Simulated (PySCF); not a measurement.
Work out the structure from these simulated measurements.

Formula: C3H10NPSi.

| Item | Value |
| --- | --- |
| NMR, other nuclei | isotropic shieldings of nuclei other than C and H, by class: -101 (1 N), 391 (1 Si), 620 (1 P) ppm [GIAO PBE0/pcSseg-1] |
| Rotational structure | rotational constants A, B, C: 6.581, 0.798, 0.739 GHz [GFN2-xTB] |
| 13C NMR | chemical shifts (computed TMS as zero) by class: 185.4 (1 C), 42.2 (1 C), 11.9 (1 C) ppm [GIAO PBE0/pcSseg-1] |
| Triplet | lowest triplet excitation (Tamm–Dancoff): 3.71 eV [TDA CAM-B3LYP/def2-SVPD] |
| Dipole | 1.92 D [CAM-B3LYP/def2-SVPD] |
| UV, first state | lowest singlet excitation: 4.25 eV (292 nm, f = 0.001) [TDDFT CAM-B3LYP/def2-SVPD] |

Electronic properties: PySCF, gas phase, density fitting. Levels stand in brackets. Isolated species at its GFN2-xTB geometry (one conformer only). NMR classes are plain means over equivalent atoms (diastereotopic ones count apart unless rotation or inversion swaps them), as if these changed places fast.

Question: Propose a structure and show how it fits.

Answer: Numbering: `[CH3:1][CH2:2]/[CH:3]=[N:4]/[SiH2:5][PH2:6]`. 3 carbons fall into 3 classes; from least to most shielded: C=N carbon [C3] (185.4 ppm), chain CH2 carbon [C2] (42.2 ppm), methyl carbon [C1] (11.9 ppm). The other shieldings belong to: -101 ppm, C=N nitrogen [N4]; 391 ppm, SiH2 silicon [Si5]; 620 ppm, three-coordinate phosphorus [P6]. The optimised geometry has point group C1 and is an asymmetric top. Structure: `CC/C=N/[SiH2]P`. Computed isomers that give other values at the same levels: `CP1(=N[SiH3])CC1` (13C chemical shifts (computed TMS as zero) by class: 18.5 (1 C), 9.2 (2 C) ppm); `[H]/P=C(/[SiH3])N(C)C` (13C chemical shifts (computed TMS as zero) by class: 200.7 (1 C), 46.0 (2 C) ppm); `C[P@@]1(=N)C[C@H]1[SiH3]` (13C chemical shifts (computed TMS as zero) by class: 22.7 (1 C), 20.0 (1 C), 0.8 (1 C) ppm). The assignments are read from this structure; whether some other isomer fits the data as well wasn't checked.

Conformer computed: `[CH3:1][CH2:2]/[CH:3]=[N:4]/[SiH2:5][PH2:6]`: C1–C2–C3–N4 -125°, C3–N4–Si5–P6 110°, H–P6–Si5–N4 61°, H–P6–Si5–N4 154°.

Wall-clock times with 16 atoms in the input: PBE0/pcSseg-1 NMR shielding (4 runs), 23 to 62 s each; TDDFT CAM-B3LYP/def2-SVPD, 46 s. They ran on one thread of Arm Neoverse N1 or Arm Neoverse V1 (where recorded). Each time covers all that its run computed. Some hosts were shared, so the times are rough.
